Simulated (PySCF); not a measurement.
Isomers of C7H13FOSi, mass 160.072 u with the commonest isotopes. Level of theory: PBE0/pcSseg-1 in PySCF (dipole) on a GFN2-xTB geometry, gas phase. One conformer each, none proved a minimum here; rigid rotors.

**Question.** Order these by out-of-plane moment Σ m c² = (Ia + Ib − Ic)/2, smallest first.
A. `[CH3:1][C@@H:2]1[CH2:3][C@:4]12[CH2:5][O:6][CH2:7][C@@H:8]([F:9])[SiH2:10]2` with C1–C2–C3–C4 -112°, C2–C3–C4–C5 110°, C3–C4–C5–O6 -160°, C4–C5–O6–C7 -73°
B. `[OH:1][SiH2:2]/[C:3](=[CH:4]\[CH:5]1[CH2:6][CH2:7]1)[CH2:8][CH2:9][F:10]` with H–O1–Si2–C3 -55°, O1–Si2–C3–C4 -81°, C3–C4–C5–C6 151°, Si2–C3–C8–C9 -85°, C3–C8–C9–F10 63°
C. `[CH2:1]=[C:2]([CH3:3])/[CH:4]=[C:5](\[CH2:6][CH2:7][F:8])[SiH2:9][OH:10]` with C1–C2–C4–C5 48°, C4–C5–C6–C7 -105°, C5–C6–C7–F8 -76°, C4–C5–Si9–O10 -168°, C5–Si9–O10–H -59°
D. `[CH2:1]=[C:2]([CH3:3])/[CH:4]=[C:5](\[CH3:6])[O:7][SiH2:8][CH2:9][F:10]` with C1–C2–C4–C5 -177°, C4–C5–O7–Si8 4°, C5–O7–Si8–C9 66°, O7–Si8–C9–F10 169°
E. `[CH2:1]=[CH:2][C:3](=[O:4])[Si@@H:5]([F:6])[C:7]([CH3:8])([CH3:9])[CH3:10]` with C1–C2–C3–O4 -172°, C2–C3–Si5–F6 47°
F. `[F:1]/[CH:2]=[CH:3]\[O:4][SiH2:5][CH2:6][CH:7]1[CH2:8][CH2:9][CH2:10]1` with C2–C3–O4–Si5 -1°, C3–O4–Si5–C6 -179°, O4–Si5–C6–C7 -58°, Si5–C6–C7–C8 -174°, C6–C7–C8–C9 131°, C7–C8–C9–C10 -11°, C8–C9–C10–C7 11°, C6–C7–C10–C9 -131°
G. `[CH3:1][C:2]([CH3:3])([CH3:4])/[C:5]([SiH3:6])=[CH:7]\[C:8](=[O:9])[F:10]` with C5–C7–C8–O9 10°

**Answer.** C (32.85 u·Å²), D (45.91 u·Å²), G (60.28 u·Å²), A (66.79 u·Å²), E (68.18 u·Å²), F (77.05 u·Å²), B (85.18 u·Å²).

**Question.** Order these by rotational constant A, smallest first.
A. `[CH2:1]=[C:2]([CH3:3])/[CH:4]=[C:5](\[CH3:6])[O:7][SiH2:8][CH2:9][F:10]` with C1–C2–C4–C5 -177°, C4–C5–O7–Si8 4°, C5–O7–Si8–C9 66°, O7–Si8–C9–F10 169°
B. `[CH3:1][C@@H:2]1[CH2:3][C@:4]12[CH2:5][O:6][CH2:7][C@@H:8]([F:9])[SiH2:10]2` with C1–C2–C3–C4 -112°, C2–C3–C4–C5 110°, C3–C4–C5–O6 -160°, C4–C5–O6–C7 -73°
C. `[CH2:1]=[CH:2][C:3](=[O:4])[Si@@H:5]([F:6])[C:7]([CH3:8])([CH3:9])[CH3:10]` with C1–C2–C3–O4 -172°, C2–C3–Si5–F6 47°
D. `[F:1]/[CH:2]=[CH:3]\[O:4][SiH2:5][CH2:6][CH:7]1[CH2:8][CH2:9][CH2:10]1` with C2–C3–O4–Si5 -1°, C3–O4–Si5–C6 -179°, O4–Si5–C6–C7 -58°, Si5–C6–C7–C8 -174°, C6–C7–C8–C9 131°, C7–C8–C9–C10 -11°, C8–C9–C10–C7 11°, C6–C7–C10–C9 -131°
E. `[CH3:1][C:2]([CH3:3])([CH3:4])/[C:5]([SiH3:6])=[CH:7]\[C:8](=[O:9])[F:10]` with C5–C7–C8–O9 10°
F. `[CH2:1]=[C:2]([CH3:3])/[CH:4]=[C:5](\[CH2:6][CH2:7][F:8])[SiH2:9][OH:10]` with C1–C2–C4–C5 48°, C4–C5–C6–C7 -105°, C5–C6–C7–F8 -76°, C4–C5–Si9–O10 -168°, C5–Si9–O10–H -59°
G. `[OH:1][SiH2:2]/[C:3](=[CH:4]\[CH:5]1[CH2:6][CH2:7]1)[CH2:8][CH2:9][F:10]` with H–O1–Si2–C3 -55°, O1–Si2–C3–C4 -81°, C3–C4–C5–C6 151°, Si2–C3–C8–C9 -85°, C3–C8–C9–F10 63°

**Answer.** E (1450 MHz), G (1559 MHz), F (1655 MHz), A (1767 MHz), C (1833 MHz), B (1985 MHz), D (2984 MHz).

**Question.** Order these by rotational constant C, largest first.
A. `[CH3:1][C:2]([CH3:3])([CH3:4])/[C:5]([SiH3:6])=[CH:7]\[C:8](=[O:9])[F:10]` with C5–C7–C8–O9 10°
B. `[F:1]/[CH:2]=[CH:3]\[O:4][SiH2:5][CH2:6][CH:7]1[CH2:8][CH2:9][CH2:10]1` with C2–C3–O4–Si5 -1°, C3–O4–Si5–C6 -179°, O4–Si5–C6–C7 -58°, Si5–C6–C7–C8 -174°, C6–C7–C8–C9 131°, C7–C8–C9–C10 -11°, C8–C9–C10–C7 11°, C6–C7–C10–C9 -131°
C. `[CH3:1][C@@H:2]1[CH2:3][C@:4]12[CH2:5][O:6][CH2:7][C@@H:8]([F:9])[SiH2:10]2` with C1–C2–C3–C4 -112°, C2–C3–C4–C5 110°, C3–C4–C5–O6 -160°, C4–C5–O6–C7 -73°
D. `[CH2:1]=[C:2]([CH3:3])/[CH:4]=[C:5](\[CH2:6][CH2:7][F:8])[SiH2:9][OH:10]` with C1–C2–C4–C5 48°, C4–C5–C6–C7 -105°, C5–C6–C7–F8 -76°, C4–C5–Si9–O10 -168°, C5–Si9–O10–H -59°
E. `[CH2:1]=[CH:2][C:3](=[O:4])[Si@@H:5]([F:6])[C:7]([CH3:8])([CH3:9])[CH3:10]` with C1–C2–C3–O4 -172°, C2–C3–Si5–F6 47°
F. `[CH2:1]=[C:2]([CH3:3])/[CH:4]=[C:5](\[CH3:6])[O:7][SiH2:8][CH2:9][F:10]` with C1–C2–C4–C5 -177°, C4–C5–O7–Si8 4°, C5–O7–Si8–C9 66°, O7–Si8–C9–F10 169°
G. `[OH:1][SiH2:2]/[C:3](=[CH:4]\[CH:5]1[CH2:6][CH2:7]1)[CH2:8][CH2:9][F:10]` with H–O1–Si2–C3 -55°, O1–Si2–C3–C4 -81°, C3–C4–C5–C6 151°, Si2–C3–C8–C9 -85°, C3–C8–C9–F10 63°

**Answer.** C (667.0 MHz), E (648.1 MHz), A (605.0 MHz), G (555.8 MHz), D (514.7 MHz), B (449.7 MHz), F (437.5 MHz).

```csv
SMILES,point group,Ia (u·Å²),Ib (u·Å²),Ic (u·Å²),κ,μa (D),μb (D),μc (D)
O[SiH2]/C(=C\C1CC1)CCF,C1,324.18,755.49,909.31,-0.77,0.89,2.95,0.21
C=C(C)/C=C(\C)O[SiH2]CF,C1,286.00,961.02,1155.19,-0.87,2.04,1.03,0.64
CC(C)(C)/C([SiH3])=C\C(=O)F,C1,348.55,607.42,835.40,-0.46,3.37,0.65,0.15
C[C@@H]1C[C@]12COC[C@@H](F)[SiH2]2,C1,254.57,636.71,757.69,-0.81,2.14,0.30,0.29
C=C(C)/C=C(\CCF)[SiH2]O,C1,305.33,742.29,981.91,-0.71,2.42,1.64,0.06
C=CC(=O)[Si@@H](F)C(C)(C)C,C1,275.76,640.40,779.81,-0.76,0.62,1.07,1.00
F/C=C\O[SiH2]CC1CCC1,C1,169.36,1108.67,1123.92,-1.00,0.13,0.90,0.46
```

Timing: 7 timed runs behind this (PBE0/pcSseg-1 NMR shielding; inputs of 23 atoms) took 49 s to 3.4 min of wall time each (median 70 s), on one thread of various Arm Neoverse and Intel Xeon processors. The hosts were shared with other jobs, which can slow a run.
